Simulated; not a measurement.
Reactions of CH₉NSiSn (`[CH3][SnH2][SiH2]N`).

Gas-phase electronic energies from the program, PBE0-D4/def2-TZVP geometries. CBS: MP2 limit from def2 TZ/QZ plus the TZ coupled-cluster correction, frozen cores. This one scheme is used for every species. DFT in def2-TZVPP. Elements past krypton have def2 core potentials. For Ge, In, Se, Sn outer-core shells are correlated without core-valence functions, which leaves a few kJ/mol of doubt a bond. Scalar relativity is left out up to krypton. One conformer a species, not always the lowest.

```csv
reaction,ωB97X-V (eV)
`[CH3][SnH2][SiH2]N` + `C#[C][InH2]` → `C#[C][SnH2][CH3]` + `N[SiH2][InH2]`,0.09
`[CH3][SnH2][SiH2]N` + `C[SiH3]` → `[CH3][SnH2][CH2][SiH3]` + `N[SiH3]`,0.31
`[CH3][SnH2][SiH2]N` + `[Cl][Al]([Cl])[SeH]` → `C[Se][Al]([Cl])[Cl]` + `N[SiH2][SnH3]`,0.29
`[CH3][SnH2][SiH2]N` + `[NH2][GeH2][CH2][SiH3]` → `[CH3][SnH2][CH2][SiH3]` + `N[SiH2][GeH2][NH2]`,0.18
`[CH3][SnH2][SiH2]N` + `CB(Cl)CF` → `C[SiH2][SnH2][CH3]` + `NB(Cl)CF`,-0.73
`[CH3][SnH2][SiH2]N` + `B[SiH2]F` → `N[SiH2][SiH2]F` + `[BH2][SnH2][CH3]`,0.20
`[CH3][SnH2][SiH2]N` + `FC([SiH3])B[SiH3]` → `[CH3][SnH2][BH][SiH3]` + `N[SiH2]C(F)[SiH3]`,0.50
`[CH3][SnH2][SiH2]N` + `N[Si](O)(F)F` → `N[SiH2]O[Si](N)(F)F` + `[CH3][SnH3]`,-1.19
`[CH3][SnH2][SiH2]N` + `N[SiH](S)Cl` → `N[SiH2][SnH3]` + `CN[SiH](S)Cl`,0.54
`[CH3][SnH2][SiH2]N` + `C[SiH](F)Cl` → `[CH3][SnH2][SiH2]F` + `C[SiH](N)Cl`,-0.03
```

Give the CCSD(T)/CBS values in the same order. (An estimate is asked.)

The calculation gave: 0.10, 0.26, 0.36, 0.16, -0.73, 0.22, 0.48, -1.14, 0.66, -0.01 eV.

Largest T1 diagnostic: 0.015, for `C#[C][InH2]`.

Wall times of runs on species here (5 to 14 atoms): PBE0-D4/def2-TZVPP single point (29 runs), 0.6 to 6 s each on 2 to 4 threads, plus one NVIDIA H100 GPU for 3 of the runs; PBE0-D4/def2-TZVP vibrational analysis (18 runs), 15 s to 3.2 min each on 2 to 4 threads, plus one NVIDIA H100 GPU for one of the runs. They ran on various AMD EPYC, Arm Neoverse and Intel Xeon processors (where recorded). Some hosts and some GPUs were shared with other jobs. The program was a development build.
